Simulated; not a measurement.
The gradient vanishes at this geometry of H2N (charge +1).

```xyz
3

N     -0.0029     0.1547     0.0043
H     -1.0156    -0.0961     0.0041
H      1.0183    -0.0585    -0.0084
```
Charge +1, spin multiplicity 3.

Problem. Minimum or saddle, according to PBE/def2-TZVP, unrestricted as run?

Solution. Minimum. Modes (cm⁻¹): 662, 3140, 3404. No other multiplicity that converged ends lower. At this point <S²> = 2.01.
